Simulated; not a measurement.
Born–Oppenheimer molecular dynamics of BrCl₂GaH₂ (6 atoms, charge 0, multiplicity 1). It starts at the highest image of a converged band, a first-order saddle point between two minima.

These are results of RKS B3LYP/def2-SVP, not measurements.

| Quantity | Value |
| --- | --- |
| ensemble | NVE (velocity Verlet) |
| time step | 0.5 fs |
| steps asked | 196 |
| starting velocities drawn for | 300 K |
| seed | 9186 |

First frame:

```xyz
6
Properties=species:S:1:pos:R:3
Ga 0.015 -0.229 -0.008
H 0.022 0.055 1.656
Cl 1.883 0.200 -0.975
Cl -1.885 0.120 -0.946
Br 0.074 -2.615 1.077
H 0.046 -1.074 1.742
```

(1) What does the run give?

(2) What happens to the structure?

(3) How do temperature and energy run in time?

Results:

(1) All steps were run.

| Item | Value |
| --- | --- |
| steps done | 196 |
| time covered | 98 fs |
| mean temperature over the second half | 1215 K |
| spread of the potential energy over the second half | 19.0 meV per atom |
| mean potential energy of the second half above the start | -78.9 meV per atom |

The conserved energy stayed within 0.044 meV per atom of its start (net change 0.044 meV per atom), so the integration is sound. The kinetic energy rose, since the run started high on the potential surface and went downhill. It ends in pieces (BrH + Cl2GaH), so much of that is their flight and rotation, not heat. A run of 0.098 ps of so small a system gives no equilibrium averages. The orbitals stay closed-shell, which can raise the energy where a bond breaks towards radicals; this wasn't checked here.

(2) Between its relaxed ends the band would form Ga1–Br5, H2–H6 and break Ga1–H2, Br5–H6. These pairs go: Ga1–Br5 2.62 → 3.60 Å, H2–H6 1.13 → 3.25 Å, Ga1–H2 1.69 → 1.50 Å, Br5–H6 1.68 → 1.39 Å. In the last frame they stand as before the step (other bonds may differ from the relaxed reactants and products). It ends as BrH + Cl2GaH. Pairs count as bonded within 1.25 times the sum of covalent radii (0.12 Å more for H–H). This is one draw of velocities; another would differ in detail.

(3) 
```csv
time (fs),T (K),potential energy less start (eV),conserved less start (meV/atom)
0,300,0.000,0.00
8,260,0.021,0.02
16,504,-0.106,0.01
24,639,-0.176,-0.01
32,715,-0.214,-0.01
40,707,-0.210,0.03
48,753,-0.234,0.04
56,865,-0.292,0.01
64,1115,-0.422,0.00
72,1320,-0.527,0.03
80,1399,-0.568,0.03
88,1392,-0.565,-0.01
96,1345,-0.540,-0.01
```

Run time: 14 min on 2 threads of Arm Neoverse V1, on a shared host, peak memory 0.29 GiB.
